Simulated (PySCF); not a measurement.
Ionisation energy of Es⁹⁶⁺ by level of theory

Es⁹⁶⁺ [He] 2s1 (2S) → Es⁹⁷⁺ 1s2 (1S), as a difference of total energies. Calculation: PySCF 2.14, in an even-tempered Gaussian basis (17 s from 93 bohr⁻², ratio 2.2; 8 p from 140 bohr⁻², ratio 2.4; 5 d from 420 bohr⁻², ratio 2.4; 5 f from 630 bohr⁻², ratio 2.4; 4 g from 950 bohr⁻², ratio 2.4); the spin-free X2C one-electron Hamiltonian (Gaussian nucleus). Correlated levels: nothing frozen; virtual orbitals above 40 to 60 times the deepest correlated orbital energy dropped. The calculations carry no spin-orbit coupling.

| method | ionisation energy (eV) |
| --- | --- |
| UHF | 39527.6 |
| LDA | 39504.6 |
| PBE | 39544.2 |
| PBE0 | 39540.1 |
| r2SCAN | 39524.8 |
| PW91 | 39545.9 |
| M06-L | 39516.6 |
| MP2 (all electrons) | 39528.0 |
| SCS-MP2 (all electrons) | 39528.0 |

For this ion Breit and QED terms and the two-electron picture change, all absent here, outweigh the differences among the correlated methods.

For comparison: 39451.4 ± 1 eV (theoretical estimate listed by NIST; NIST Atomic Spectra Database, ionization energies).
